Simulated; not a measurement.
`C=CB(C)N` + HCl → `CB(N)Cl` + `C=C` at 500 K and 1 bar (ligand exchange at a B–C bond).

Isolated molecules relaxed with PBE0-D4/def2-TZVP; ΔE leaves out vibrations. CBS: MP2 limit from def2 TZ/QZ plus the TZ coupled-cluster correction, frozen cores. This one scheme is used for every species. Each species was taken in one conformer, which may not be the lowest.

| species | CCSD(T)/CBS energy (Eh) | H − E (kJ/mol) | S (J/(mol·K)) |
| --- | --- | --- | --- |
| `C=CB(C)N` | -198.51665 | 338.9 | 398.3 |
| HCl | -460.38127 | 32.5 | 201.9 |
| `CB(N)Cl` | -580.44617 | 219.9 | 357.6 |
| `C=C` | -78.48111 | 155.1 | 245.3 |

H − E and S are ideal-gas, rigid-rotor, harmonic terms from PBE0-D4/def2-TZVP, for one conformer and one mirror image of each species. 1 Eh = 2625.50 kJ/mol, R = 8.31446 J/(mol·K).

Question: By hand: ΔE, ΔH, ΔS and ΔG.

Answer: ΔE = (-580.44617) + (-78.48111) − (-198.51665) − (-460.38127) = -0.02936 Eh = -77.1 kJ/mol. Δ(H − E) = 219.9 + 155.1 − 338.9 − 32.5 = 3.6, so ΔH = -73.5 kJ/mol. ΔS = 357.6 + 245.3 − 398.3 − 201.9 = 2.7 J/(mol·K). ΔG = -73.5 − 500 × (2.7)/1000 = -74.8 kJ/mol.

Question: By hand: the equilibrium constant, and the temperature at which ΔG would vanish if ΔH and ΔS stayed fixed.

Answer: log₁₀ K = −ΔG/(RT ln 10) = 7.8. ΔH and −TΔS have one sign here, so there is no such temperature. One of them is within its doubt of zero, so this could turn.

The number of gas molecules stays the same, so ΔS is small and ΔH decides. A doubt of 5 kJ/mol in ΔE shifts log₁₀ K by 0.5 here. Other conformers and mirror images would add mixing entropy, several J/(mol·K) or more a flexible species. These are equilibria of isolated gas molecules and say nothing of rates. Largest T1 diagnostic: 0.012 (customary marks: 0.02 for closed shells, 0.045 for open ones).

Wall-clock times of runs on species here (2 to 13 atoms): PBE0-D4/def2-TZVP relaxation (4 runs), 0.65 to 18 s each; PBE0-D4/def2-TZVP vibrational analysis (4 runs), 1.5 s to 2.8 min each. They ran on 2 to 4 threads of AMD EPYC 7R13 or Arm Neoverse V1 (where recorded). Some hosts were shared, and the program was a development build.
